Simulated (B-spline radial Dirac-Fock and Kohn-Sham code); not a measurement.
No⁹¹⁺: scattering cross sections and density moments

System: the No⁹¹⁺ ion, [Ne] 3s1.

Input file task.json (cfg lists n, l and occupation; rrms is the nuclear radius in fm):

```json
{"items": [{
  "Z": 102,
  "q": 91,
  "cfg": [[1, 0, 2], [2, 0, 2], [2, 1, 6], [3, 0, 1]],
  "A": 259,
  "rrms": 5.8989,
  "do": ["scatter"],
  "s": [0.0, 0.08, 0.1, 0.12, 0.15, 0.19, 0.23, 0.29, 0.36, 0.45, 0.56, 0.69, 0.86, 1.07, 1.33, 1.66, 2.06, 2.56, 3.19, 3.97, 4.94, 6.15, 7.65],
  "pz": [0, 0.1, 0.2, 0.3, 0.4, 0.5, 0.6, 0.8, 1.0, 1.2, 1.4, 1.6, 1.8, 2.0, 2.5, 3.0, 4.0, 5.0, 7.0, 10.0, 15.0, 20.0, 30.0, 40.0, 60.0, 100.0],
  "hv_scatter": [2000, 5000, 17479.3, 20000, 30000, 50000, 200000, 500000]
}]}
```

Command: `python xray_run.py task.json out`

Model: relativistic Hartree-Fock (Dirac-Fock) wave functions, averaged over the configuration. Program: a radial B-spline solver.

| Quantity | Value |
| --- | --- |
| Sum of ⟨r⟩ | 0.5049 bohr |
| Sum of ⟨r²⟩ | 0.03676 bohr² |
| Sum of ⟨1/r⟩ | 575.74 per bohr |
| Langevin diamagnetic susceptibility | -0.0291 × 10⁻⁶ cm³/mol |
| Lamb shielding (α²/3)Σ⟨1/r⟩ | 10220 ppm |

Coherent scattering is the Thomson cross section weighted by f₀², without anomalous dispersion; incoherent scattering is Klein-Nishina weighted by S. The Lamb formula is the non-relativistic shielding expression. Electron correlation is left out. A dash stands where the photon energy is too low for the impulse approximation behind that column.

```csv
hν (keV),coherent (b),incoherent (b),incoherent per electron (b)
2,80.44,–,–
5,80.17,–,–
17.4793,76.77,–,–
20,75.69,–,–
30,70.55,–,–
50,58.43,–,–
200,13.52,2.693,0.245
500,3.179,2.629,0.239
```

Values without a named source are computed, but for edge energies of neutral atoms, which are taken from tables.
